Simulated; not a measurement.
Results of a calculation; reference values are marked as such.
Es V, 95 electrons, occupied as [Rn] 5f9.

Code: a radial shooting solver on a logarithmic mesh with Libxc functionals. Model: scalar-relativistic Kohn-Sham, BLYP, spin-polarised, spherical densities, finite nucleus; open shells are filled with parallel spins first (spin-orbit coupling, left out, can overturn this in heavy ions); Fermi nuclear charge, rms radius 5.85 fm (estimated from 0.836 A^(1/3) + 0.57 fm).

Energy parts (eV):
total: -919549.63
kinetic: 1117487.33
electron-nucleus: -2356537.20
Hartree: 334189.63
exchange-correlation: -14689.39

Orbitals (lengths in bohr, moments of r in powers of bohr):
[
 {"orbital": "1s up", "occ.": "1", "eigenvalue (eV)": "-139045.7", "<r^2>": "0.0002114"},
 {"orbital": "1s down", "occ.": "1", "eigenvalue (eV)": "-139045.7", "<r^2>": "0.0002114"},
 {"orbital": "2s up", "occ.": "1", "eigenvalue (eV)": "-26798.45", "<r^2>": "0.003125"},
 {"orbital": "2s down", "occ.": "1", "eigenvalue (eV)": "-26798.43", "<r^2>": "0.003125"},
 {"orbital": "2p up", "occ.": "3", "eigenvalue (eV)": "-21653.61", "<r^2>": "0.002916"},
 {"orbital": "2p down", "occ.": "3", "eigenvalue (eV)": "-21653.58", "<r^2>": "0.002916"},
 {"orbital": "3s up", "occ.": "1", "eigenvalue (eV)": "-6957.686", "<r^2>": "0.02005"},
 {"orbital": "3s down", "occ.": "1", "eigenvalue (eV)": "-6956.940", "<r^2>": "0.02005"},
 {"orbital": "3p up", "occ.": "3", "eigenvalue (eV)": "-5553.244", "<r^2>": "0.02219"},
 {"orbital": "3p down", "occ.": "3", "eigenvalue (eV)": "-5552.451", "<r^2>": "0.02218"},
 {"orbital": "3d up", "occ.": "5", "eigenvalue (eV)": "-4468.025", "<r^2>": "0.01861"},
 {"orbital": "3d down", "occ.": "5", "eigenvalue (eV)": "-4467.397", "<r^2>": "0.01860"},
 {"orbital": "4s up", "occ.": "1", "eigenvalue (eV)": "-1880.713", "<r^2>": "0.09107"},
 {"orbital": "4s down", "occ.": "1", "eigenvalue (eV)": "-1880.236", "<r^2>": "0.09108"},
 {"orbital": "4p up", "occ.": "3", "eigenvalue (eV)": "-1423.212", "<r^2>": "0.1086"},
 {"orbital": "4p down", "occ.": "3", "eigenvalue (eV)": "-1422.816", "<r^2>": "0.1086"},
 {"orbital": "4d up", "occ.": "5", "eigenvalue (eV)": "-1009.995", "<r^2>": "0.1175"},
 {"orbital": "4d down", "occ.": "5", "eigenvalue (eV)": "-1009.551", "<r^2>": "0.1174"},
 {"orbital": "4f up", "occ.": "7", "eigenvalue (eV)": "-589.5458", "<r^2>": "0.1117"},
 {"orbital": "4f down", "occ.": "7", "eigenvalue (eV)": "-588.8350", "<r^2>": "0.1116"},
 {"orbital": "5s up", "occ.": "1", "eigenvalue (eV)": "-467.7895", "<r^2>": "0.3732"},
 {"orbital": "5s down", "occ.": "1", "eigenvalue (eV)": "-465.5338", "<r^2>": "0.3719"},
 {"orbital": "5p up", "occ.": "3", "eigenvalue (eV)": "-321.5284", "<r^2>": "0.4803"},
 {"orbital": "5p down", "occ.": "3", "eigenvalue (eV)": "-318.6704", "<r^2>": "0.4786"},
 {"orbital": "5d up", "occ.": "5", "eigenvalue (eV)": "-180.5770", "<r^2>": "0.6458"},
 {"orbital": "5d down", "occ.": "5", "eigenvalue (eV)": "-177.3079", "<r^2>": "0.6445"},
 {"orbital": "5f up", "occ.": "7", "eigenvalue (eV)": "-51.3698", "<r^2>": "1.300"},
 {"orbital": "5f down", "occ.": "2", "eigenvalue (eV)": "-48.2441", "<r^2>": "1.347"},
 {"orbital": "6s up", "occ.": "1", "eigenvalue (eV)": "-103.4759", "<r^2>": "1.720"},
 {"orbital": "6s down", "occ.": "1", "eigenvalue (eV)": "-100.7991", "<r^2>": "1.746"},
 {"orbital": "6p up", "occ.": "3", "eigenvalue (eV)": "-67.1809", "<r^2>": "2.594"},
 {"orbital": "6p down", "occ.": "3", "eigenvalue (eV)": "-65.2961", "<r^2>": "2.658"}
]

The highest occupied level is 5f down at -48.244 eV. For comparison, the ionisation energy in NIST's Atomic Spectra Database is 54 eV (theoretical). In exact Kohn-Sham theory the highest level is minus the ionisation energy, but local and semilocal functionals leave it too shallow, through self-interaction and a potential that decays too fast; potentials with the right tail come closer. The electron density at the nucleus is 1.256e+07 e/bohr^3 (large components only).

Timing: the run behind this took 0.45 s on one thread (processor not recorded).
